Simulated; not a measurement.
Results of a calculation; reference values are marked as such.
Ra72+, 16 electrons, occupied as [Ne] 3s2 3p3 6s1 (not the ground configuration).

Code: a radial shooting solver on a logarithmic mesh with Libxc functionals. Model: Dirac Kohn-Sham, LDA (Slater exchange, Perdew-Wang correlation), spin-unpolarised, spherical densities, finite nucleus; open shells are shared between the two j in proportion to 2j + 1; Fermi nuclear charge, rms radius 5.7211 fm.

Energy parts (eV):
| part | energy |
|---|---|
| total | -498450.60 |
| kinetic | 623762.51 |
| electron-nucleus | -1158976.90 |
| Hartree | 42029.12 |
| exchange-correlation | -5265.32 |

Orbitals (lengths in bohr, moments of r in powers of bohr; r(max) is where P^2 peaks; r(90%) holds 90 % of the orbital's charge):
orbital  occ.  eigenvalue (eV)      <r>    r(max)  r(90%)       <r^4>  small-component weight
1s1/2       2        -110397.3  0.01457  0.008790  0.0269   2.477e-07                1.15e-01
2s1/2       2        -25363.36  0.05988   0.05167  0.0943  0.00003268                2.73e-02
2p1/2       2        -24756.34  0.04869   0.03721  0.0818  0.00001876                2.73e-02
2p3/2       4        -21615.80  0.05807   0.04551  0.0941  0.00003251                2.37e-02
3s1/2       2        -10156.92   0.1467    0.1399   0.215   0.0009037                1.07e-02
3p1/2       1        -9933.158   0.1367    0.1290   0.205   0.0007396                1.06e-02
3p3/2       2        -9085.472   0.1509    0.1436   0.224    0.001057                9.67e-03
6s1/2       1        -2245.868   0.6580    0.7146   0.901      0.3077                2.28e-03

The highest occupied level is 6s1/2 at -2245.9 eV. Summed over all electrons, <r^2> = 0.6401 bohr^2, which gives a Langevin (diamagnetic) susceptibility term of -0.507 x 10^-6 cm^3/mol. The density falls to 0.001 e/bohr^3 at r = 1.23 bohr.

The calculation behind this needed 0.04 s (wall time) on one thread (processor not recorded).
